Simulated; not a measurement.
A set of 12 reactions (ligand exchange), with CCSD(T)/CBS values in kJ/mol:

```csv
reaction,ΔE
`B[NH][Al]([CH3])[CH3]` + `N#CO` → `BOC#N` + `[CH3][Al]([CH3])[NH2]`,5.7
`N[CH2][GeH2][SiH3]` + `N=[CH][SnH3]` → `[SiH3]/N=[CH]\[SnH3]` + `N[CH2][GeH3]`,-14.1
`P[SiH2][SeH]` + H₂Se → `[SeH][SeH]` + `[SiH3]P`,66.4
`[F][Ga]([F])[F]` + HBr → `[F][Ga]([F])[Br]` + H–F,-56.3
`NC(=S)[O][AlH2]` + `[SH][SnH3]` → `[AlH2][S][SnH3]` + `NC(O)=S`,-23.3
`Cl[SiH](Cl)[GeH3]` + `NB(O)F` → `OB(F)[NH][GeH3]` + `Cl[SiH2]Cl`,1.0
`[AlH2][SiH]([SiH3])[SiH3]` + `[NH2][AlH2]` → `[AlH2][NH][AlH2]` + `[SiH3][SiH2][SiH3]`,-76.9
`C[O][Zn][CH3]` + `F[Si](F)(F)S` → `[CH3][Zn][S][Si](F)(F)F` + CH₃OH,-88.1
`O=C[Se][GeH3]` + `C=CN[SiH2]Cl` → `C=C[N]([GeH3])[SiH2]Cl` + `O=C[SeH]`,55.2
`[CH3][GeH2][CH3]` + HBr → `[CH3][GeH2][Br]` + CH₄,-106.2
`N[SiH2][CH2][GeH2][NH2]` + `[NH2][GeH2][NH2]` → `[NH2][GeH2][NH][GeH2][NH2]` + `C[SiH2]N`,-22.7
`B[SiH2]C(=N)O` + `N#CO` → `BOC#N` + `N=C(O)[SiH3]`,-163.2
```

Computed with an electronic-structure code on PBE0-D4/def2-TZVP structures; ΔE is electronic, products minus reactants. CCSD(T)/CBS is the MP2 limit (def2-TZVPP, def2-QZVPP) plus CCSD(T) − MP2 in def2-TZVPP, frozen cores. This one scheme is used for every species. Functionals use def2-TZVPP. B3LYP here is the variant with VWN-RPA as its local correlation; programs differ in this. def2 core potentials past Kr. For Br, Ga, Ge, Se, Sn outer-core shells are correlated without core-valence functions, which leaves a few kJ/mol of doubt a bond. Scalar relativity is left out up to krypton. One conformer a species, not always the lowest.

Task: Give the mean, mean absolute and largest difference (level minus CCSD(T)/CBS, kJ/mol) for: PBE-D4, r2SCAN-D4, PBE0-D4, ωB97X-V, B2PLYP, r2SCAN, B3LYP, HF/def2-TZVPP, MP2/def2-TZVPP, CCSD/def2-TZVPP, HF/def2-QZVPP, HF/CBS(def2), MP2/CBS(def2), CCSD/CBS(def2). (An estimate is asked.)

Result: Computed: 
```json
{"level": "PBE-D4", "mean": "5.6", "mean absolute": "8.3", "largest": "17.9"}
{"level": "r2SCAN-D4", "mean": "2.0", "mean absolute": "4.0", "largest": "7.9"}
{"level": "PBE0-D4", "mean": "3.5", "mean absolute": "7.3", "largest": "14.3"}
{"level": "ωB97X-V", "mean": "0.9", "mean absolute": "3.0", "largest": "9.5"}
{"level": "B2PLYP", "mean": "-0.4", "mean absolute": "5.8", "largest": "10.0"}
{"level": "r2SCAN", "mean": "2.0", "mean absolute": "4.2", "largest": "9.5"}
{"level": "B3LYP", "mean": "0.7", "mean absolute": "7.1", "largest": "-16.2"}
{"level": "HF/def2-TZVPP", "mean": "-6.8", "mean absolute": "11.6", "largest": "-18.4"}
{"level": "MP2/def2-TZVPP", "mean": "-1.3", "mean absolute": "3.7", "largest": "-8.0"}
{"level": "CCSD/def2-TZVPP", "mean": "0.5", "mean absolute": "3.4", "largest": "8.6"}
{"level": "HF/def2-QZVPP", "mean": "-6.9", "mean absolute": "12.6", "largest": "-18.9"}
{"level": "HF/CBS(def2)", "mean": "-6.9", "mean absolute": "12.7", "largest": "-19.0"}
{"level": "MP2/CBS(def2)", "mean": "-2.1", "mean absolute": "3.1", "largest": "-6.4"}
{"level": "CCSD/CBS(def2)", "mean": "-0.3", "mean absolute": "1.1", "largest": "2.1"}
```

The largest T1 diagnostic in the set is 0.017, for `NC(=S)[O][AlH2]` (customary mark 0.02).

CCSD(T)/CBS is a level of theory with its own doubt, and the functionals carry their triple-zeta basis error, so these figures describe this set and don't rank the functionals.

Wall-clock times of runs on species here (2 to 15 atoms): PBE-D4/def2-TZVPP single point (45 runs), 0.2 to 9.5 s each on 2 to 4 threads, plus one NVIDIA H100 GPU for 4 of the runs; r2SCAN-D4/def2-TZVPP single point (45 runs), 0.5 to 14 s each on 2 to 4 threads, plus one NVIDIA H100 GPU for 4 of the runs; wB97X-V/def2-TZVPP single point (45 runs), 0.4 to 13 s each on 2 to 4 threads, plus one NVIDIA H100 GPU for 4 of the runs; CCSD(T)/def2-QZVPP single point (9 runs), 0.75 to 87 s each on 2 threads, plus one NVIDIA H100 GPU for 3 of the runs; PBE0-D4/def2-TZVP relaxation (45 runs), 0.76 to 86 s each on 2 to 4 threads, plus one NVIDIA H100 GPU for 5 of the runs; PBE0-D4/def2-TZVP vibrational analysis (34 runs), 1.2 s to 4.2 min each on 2 to 4 threads, plus one NVIDIA H100 GPU for 2 of the runs. They ran on various AMD EPYC, Arm Neoverse and Intel Xeon processors (where recorded). Some hosts and some GPUs were shared with other jobs. The program was a development build.
